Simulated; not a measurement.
```yaml
crystal:
  periodic: [false, false, false]
  atoms:
    - {symbol: C, position_ang: [6.491084, -0.244086, 1.312047]}
    - {symbol: C, position_ang: [6.311292, -1.627311, 1.219876]}
    - {symbol: C, position_ang: [5.857178, -2.230677, 0.020994]}
    - {symbol: C, position_ang: [5.811987, -1.406022, -1.128352]}
    - {symbol: C, position_ang: [5.997460, -0.024404, -1.038511]}
    - {symbol: C, position_ang: [6.232767, 0.603609, 0.207168]}
    - {symbol: C, position_ang: [5.899504, 2.038962, 0.363218]}
    - {symbol: C, position_ang: [5.188805, 2.448844, 1.515593]}
    - {symbol: C, position_ang: [4.435970, 3.623824, 1.522567]}
    - {symbol: C, position_ang: [4.355949, 4.457741, 0.381285]}
    - {symbol: C, position_ang: [5.239875, 4.155117, -0.684797]}
    - {symbol: C, position_ang: [5.987746, 2.973398, -0.696974]}
    - {symbol: C, position_ang: [3.204722, 5.381579, 0.230844]}
    - {symbol: C, position_ang: [2.395469, 5.755958, 1.331480]}
    - {symbol: C, position_ang: [1.071112, 6.163977, 1.153453]}
    - {symbol: C, position_ang: [0.491427, 6.242914, -0.136230]}
    - {symbol: C, position_ang: [1.379100, 6.118816, -1.232853]}
    - {symbol: C, position_ang: [2.695489, 5.688611, -1.054842]}
    - {symbol: C, position_ang: [-0.977778, 6.145862, -0.308401]}
    - {symbol: C, position_ang: [-1.903410, 6.438177, 0.724092]}
    - {symbol: C, position_ang: [-3.199045, 5.910361, 0.710973]}
    - {symbol: C, position_ang: [-3.638649, 5.060403, -0.334518]}
    - {symbol: C, position_ang: [-2.782185, 4.946791, -1.455648]}
    - {symbol: C, position_ang: [-1.491647, 5.473663, -1.443116]}
    - {symbol: C, position_ang: [-4.756839, 4.098493, -0.184291]}
    - {symbol: C, position_ang: [-5.138079, 3.637855, 1.099574]}
    - {symbol: C, position_ang: [-5.791226, 2.414727, 1.267809]}
    - {symbol: C, position_ang: [-6.078193, 1.576256, 0.162727]}
    - {symbol: C, position_ang: [-5.912884, 2.149961, -1.121551]}
    - {symbol: C, position_ang: [-5.279122, 3.383239, -1.289840]}
    - {symbol: C, position_ang: [-6.232339, 0.109505, 0.314832]}
    - {symbol: C, position_ang: [-6.677318, -0.737615, -0.730683]}
    - {symbol: C, position_ang: [-6.373201, -2.103209, -0.740601]}
    - {symbol: C, position_ang: [-5.608991, -2.695866, 0.295270]}
    - {symbol: C, position_ang: [-5.352677, -1.888779, 1.429456]}
    - {symbol: C, position_ang: [-5.654716, -0.527923, 1.438828]}
    - {symbol: C, position_ang: [-4.851530, -3.959075, 0.127550]}
    - {symbol: C, position_ang: [-4.247390, -4.616250, 1.227130]}
    - {symbol: C, position_ang: [-3.143635, -5.453738, 1.053919]}
    - {symbol: C, position_ang: [-2.597268, -5.699595, -0.229669]}
    - {symbol: C, position_ang: [-3.362390, -5.249312, -1.333427]}
    - {symbol: C, position_ang: [-4.452536, -4.392778, -1.160186]}
    - {symbol: C, position_ang: [-1.181845, -6.120246, -0.375018]}
    - {symbol: C, position_ang: [-0.433145, -6.672841, 0.694339]}
    - {symbol: C, position_ang: [0.964087, -6.614588, 0.710871]}
    - {symbol: C, position_ang: [1.685334, -6.011757, -0.348059]}
    - {symbol: C, position_ang: [0.947356, -5.662953, -1.503394]}
    - {symbol: C, position_ang: [-0.447182, -5.713103, -1.514684]}
    - {symbol: C, position_ang: [3.054475, -5.467970, -0.188604]}
    - {symbol: C, position_ang: [3.432739, -4.914806, 1.057352]}
    - {symbol: C, position_ang: [4.462399, -3.975248, 1.148847]}
    - {symbol: C, position_ang: [5.169371, -3.544389, 0.000962]}
    - {symbol: C, position_ang: [4.935849, -4.263275, -1.197475]}
    - {symbol: C, position_ang: [3.901793, -5.199254, -1.291285]}
    - {symbol: H, position_ang: [6.774695, 0.196382, 2.280375]}
    - {symbol: H, position_ang: [6.461115, -2.245229, 2.118413]}
    - {symbol: H, position_ang: [5.484531, -1.829584, -2.089195]}
    - {symbol: H, position_ang: [5.810027, 0.593570, -1.929357]}
    - {symbol: H, position_ang: [5.106734, 1.763992, 2.372478]}
    - {symbol: H, position_ang: [3.789554, 3.820467, 2.389525]}
    - {symbol: H, position_ang: [5.294191, 4.823792, -1.557025]}
    - {symbol: H, position_ang: [6.605024, 2.739264, -1.578100]}
    - {symbol: H, position_ang: [2.774010, 5.633369, 2.357084]}
    - {symbol: H, position_ang: [0.442217, 6.310133, 2.044313]}
    - {symbol: H, position_ang: [1.007494, 6.269014, -2.257410]}
    - {symbol: H, position_ang: [3.302411, 5.478720, -1.947847]}
    - {symbol: H, position_ang: [-1.585091, 7.039692, 1.589219]}
    - {symbol: H, position_ang: [-3.861195, 6.111660, 1.566821]}
    - {symbol: H, position_ang: [-3.076935, 4.314551, -2.305048]}
    - {symbol: H, position_ang: [-0.824642, 5.234168, -2.283245]}
    - {symbol: H, position_ang: [-4.812772, 4.187352, 1.995482]}
    - {symbol: H, position_ang: [-5.994214, 2.061721, 2.289844]}
    - {symbol: H, position_ang: [-6.176573, 1.568165, -2.017322]}
    - {symbol: H, position_ang: [-5.101372, 3.749450, -2.311929]}
    - {symbol: H, position_ang: [-7.217325, -0.309453, -1.588876]}
    - {symbol: H, position_ang: [-6.683462, -2.708828, -1.605781]}
    - {symbol: H, position_ang: [-4.778470, -2.299222, 2.271999]}
    - {symbol: H, position_ang: [-5.305654, 0.075820, 2.288359]}
    - {symbol: H, position_ang: [-4.585578, -4.394605, 2.250297]}
    - {symbol: H, position_ang: [-2.628268, -5.831684, 1.949137]}
    - {symbol: H, position_ang: [-3.042996, -5.492536, -2.357637]}
    - {symbol: H, position_ang: [-4.927967, -3.960440, -2.053247]}
    - {symbol: H, position_ang: [-0.954661, -7.096573, 1.565725]}
    - {symbol: H, position_ang: [1.505288, -6.987441, 1.594234]}
    - {symbol: H, position_ang: [1.466310, -5.206946, -2.359402]}
    - {symbol: H, position_ang: [-0.974171, -5.295047, -2.383961]}
    - {symbol: H, position_ang: [2.815356, -5.111322, 1.946637]}
    - {symbol: H, position_ang: [4.621013, -3.463240, 2.109332]}
    - {symbol: H, position_ang: [5.531990, -4.036018, -2.094476]}
    - {symbol: H, position_ang: [3.704267, -5.684733, -2.259471]}
basis:
  gaussian: {orbitals: def2-SVP, initial_orbitals: start.molden}
correlation: {method: mp2}
scf: {omitted_lower_state_checks: [starts]}
output: {orbitals: {seedname: orbitals}}
```

The file start.molden holds the orbitals of an earlier run on this structure, at another level or in another basis.

```sh
$ dft run in.yaml --threads 4 --pin off --events-out ev --progress --plain --max-ram 46080MiB --backend cuda --devices 0, --max-vram 37GiB
```

Question: Does this run fit into the memory that it is given?

Answer: No. It has 936 basis functions, and the program plans for 49 GiB where 45 GiB are given.

The MP2/def2-SVP single point behind this (90 atoms in its input) lasted 13 s of wall time on one NVIDIA H100 GPU, with 4 threads of AMD EPYC 7R13. The host and GPU were shared, so the time is rough. The program was a development build.
